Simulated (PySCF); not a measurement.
H8LiO4 (SMILES [OH2]->[Li+](<-[OH2])(<-[OH2])<-[OH2]), charge +1, singlet, geometry from GFN2-xTB (such geometries of metal compounds can be far from the true shape). Base run: M062X/3-21G (PySCF).

Geometry (Å):
```xyz
13

Li     0.0000     0.0000     0.0000
O      1.5647    -0.3376    -0.9789
H      1.8174     0.0648    -1.8127
H      2.2959    -0.9121    -0.7411
O      0.4526     0.3201     1.7926
H      1.1526     0.8821     2.1320
H      0.0500    -0.0810     2.5659
O     -0.8745     1.5018    -0.7074
H     -1.3771     1.5610    -1.5228
H     -0.9434     2.3690    -0.3019
O     -1.1428    -1.4843    -0.1064
H     -2.0714    -1.5311     0.1319
H     -0.9241    -2.3527    -0.4514
```
Charge +1, spin multiplicity 1.
All else is at PySCF's defaults.
Base energy -311.28403 Eh.

Variants of this job, named by their change:

```json
[
 {"change": "base", "ΔE vs base (eV)": "0.00", "<S^2>": "0.000", "SCF cycles": "8", "outcome": "converged"},
 {"change": "charge = 2; multiplicity = 4", "ΔE vs base (eV)": "?", "<S^2>": "?", "SCF cycles": "33", "outcome": "converged"},
 {"change": "charge = 0; multiplicity = 2", "ΔE vs base (eV)": "-2.06", "<S^2>": "0.755", "SCF cycles": "14", "outcome": "converged"},
 {"change": "charge = 2; multiplicity = 2; reference = restricted open-shell", "ΔE vs base (eV)": "?", "<S^2>": "0.750", "SCF cycles": "12", "outcome": "converged"},
 {"change": "charge = 1; multiplicity = 5; reference = restricted open-shell", "ΔE vs base (eV)": "-", "<S^2>": "-", "SCF cycles": "50", "outcome": "not converged"},
 {"change": "charge = 1; multiplicity = 5", "ΔE vs base (eV)": "-", "<S^2>": "-", "SCF cycles": "50", "outcome": "not converged"},
 {"change": "charge = 2; multiplicity = 2", "ΔE vs base (eV)": "?", "<S^2>": "0.755", "SCF cycles": "12", "outcome": "converged"},
 {"change": "charge = 3; multiplicity = 1", "ΔE vs base (eV)": "39.34", "<S^2>": "0.000", "SCF cycles": "12", "outcome": "converged"},
 {"change": "charge = 0; multiplicity = 2; reference = restricted open-shell", "ΔE vs base (eV)": "-2.03", "<S^2>": "0.750", "SCF cycles": "12", "outcome": "converged"},
 {"change": "charge = 1; multiplicity = 3", "ΔE vs base (eV)": "9.41", "<S^2>": "2.013", "SCF cycles": "16", "outcome": "converged"},
 {"change": "reference = unrestricted", "ΔE vs base (eV)": "0.00", "<S^2>": "0.000", "SCF cycles": "9", "outcome": "converged"},
 {"change": "charge = 1; multiplicity = 3; reference = restricted open-shell", "ΔE vs base (eV)": "9.50", "<S^2>": "2.000", "SCF cycles": "18", "outcome": "converged"}
]
```

**Question.** What belongs in the gaps?

**Answer.** 
- charge = 2; multiplicity = 4, ΔE vs base (eV): 25.20
- charge = 2; multiplicity = 4, <S^2>: 3.755
- charge = 2; multiplicity = 2; reference = restricted open-shell, ΔE vs base (eV): 16.07
- charge = 2; multiplicity = 2, ΔE vs base (eV): 16.02

Open shells are given as the SCF converged; they aren't shown to be the lowest states, and a large step between rows can be another state.

All states are at the same geometry, so the differences are vertical. Another spin state of an ion may lie lower. Anions depend strongly on diffuse functions, and one that lies above the neutral species isn't bound at this level. A row whose <S^2> is well above S(S+1) is a mixture of spin states.
